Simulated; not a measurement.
Species: the samarium ion Sm19+. Configuration: [Kr] 4d7. All-electron calculation, Dirac Kohn-Sham, PBE, spin-unpolarised, spherical densities, finite nucleus; open shells fill j = l - 1/2 first; Fermi nuclear charge, rms radius 5.0819 fm. Program: a radial shooting solver on a logarithmic mesh with Libxc functionals.

Unscreened Slater integrals over Kohn-Sham orbitals (eV). Large and small components are both included. Empty in this configuration: 4f5/2.

| integral | value |
|---|---|
| F0(4d5/2,4d5/2) | 40.614 |
| F2(4d5/2,4d5/2) | 20.851 |
| F4(4d5/2,4d5/2) | 14.126 |
| F0(4d5/2,4d3/2) | 40.843 |
| F2(4d5/2,4d3/2) | 20.951 |
| G2(4d5/2,4d3/2) | 20.904 |
| G4(4d5/2,4d3/2) | 14.163 |
| F0(4d5/2,4p3/2) | 41.191 |
| F2(4d5/2,4p3/2) | 21.304 |
| G1(4d5/2,4p3/2) | 26.809 |
| G3(4d5/2,4p3/2) | 17.031 |
| F0(4d5/2,4p1/2) | 41.969 |
| G3(4d5/2,4p1/2) | 17.291 |
| F0(4d5/2,4f5/2) | 40.378 |
| F2(4d5/2,4f5/2) | 20.440 |
| F4(4d5/2,4f5/2) | 13.368 |
| G1(4d5/2,4f5/2) | 22.785 |
| G3(4d5/2,4f5/2) | 15.138 |
| G5(4d5/2,4f5/2) | 10.957 |
| F0(4d3/2,4d3/2) | 41.078 |
| F2(4d3/2,4d3/2) | 21.061 |
| F0(4d3/2,4p3/2) | 41.429 |
| F2(4d3/2,4p3/2) | 21.412 |
| G1(4d3/2,4p3/2) | 26.843 |
| G3(4d3/2,4p3/2) | 17.075 |
| F0(4d3/2,4p1/2) | 42.226 |
| G1(4d3/2,4p1/2) | 27.583 |
| F0(4d3/2,4f5/2) | 40.613 |
| F2(4d3/2,4f5/2) | 20.584 |
| G1(4d3/2,4f5/2) | 23.132 |
| G3(4d3/2,4f5/2) | 15.328 |
| F0(4p3/2,4p3/2) | 41.865 |
| F2(4p3/2,4p3/2) | 22.004 |
| F0(4p3/2,4p1/2) | 42.674 |
| G2(4p3/2,4p1/2) | 22.212 |
| F0(4p3/2,4f5/2) | 41.013 |
| F2(4p3/2,4f5/2) | 21.067 |
| G2(4p3/2,4f5/2) | 18.023 |
| G4(4p3/2,4f5/2) | 12.861 |
| F0(4p1/2,4p1/2) | 43.556 |
| F0(4p1/2,4f5/2) | 41.823 |
| G2(4p1/2,4f5/2) | 18.778 |
| F0(4f5/2,4f5/2) | 40.643 |
| F2(4f5/2,4f5/2) | 21.249 |
| F4(4f5/2,4f5/2) | 13.797 |

Timing: the calculation behind this took 0.16 s of wall time on one thread (processor not recorded).
